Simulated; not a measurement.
Polarisability of the selenium ion Se6+, [Ar] 3d10, at imaginary frequency. All-electron calculation, scalar-relativistic Kohn-Sham, LDA (Slater exchange, Perdew-Wang correlation), spin-polarised, spherical densities, finite nucleus; Fermi nuclear charge, rms radius 4.14 fm. Program: a radial shooting solver on a logarithmic mesh with Libxc functionals. Response by self-consistent Sternheimer equations with the Hartree and adiabatic LDA kernel, the relativistic mass of each level held fixed and spin-orbit coupling left out.

w (hartree)  alpha1(iw) (bohr^3)  alpha2(iw) (bohr^5)
0.00266                   0.3903               0.3719
0.0143                    0.3903               0.3719
0.0360                    0.3903               0.3718
0.0697                    0.3902               0.3717
0.118                     0.3900               0.3713
0.186                     0.3895               0.3704
0.280                     0.3884               0.3685
0.413                     0.3861               0.3647
0.605                     0.3814               0.3570
0.892                     0.3719               0.3422
1.35                      0.3522               0.3150
2.12                      0.3133               0.2699
3.59                      0.2438               0.2044
6.94                      0.1422               0.1201
17.5                     0.04347              0.03676

Static values: alpha1 = 0.3903 bohr^3 (0.05784 angstrom^3; uncoupled 0.4595), alpha2 = 0.3719 bohr^5, alpha3 = 0.5192 bohr^7. C6 = 0.5727, C8 = 2.509, triple-dipole C9 = 0.1564 atomic units. One-pole (London) frequency 4 C6 / (3 alpha1^2) = 5.012 hartree, against 5.153 for minus the highest occupied eigenvalue.

Timing: the calculation behind this took 0.55 s of wall time on one thread (processor not recorded).
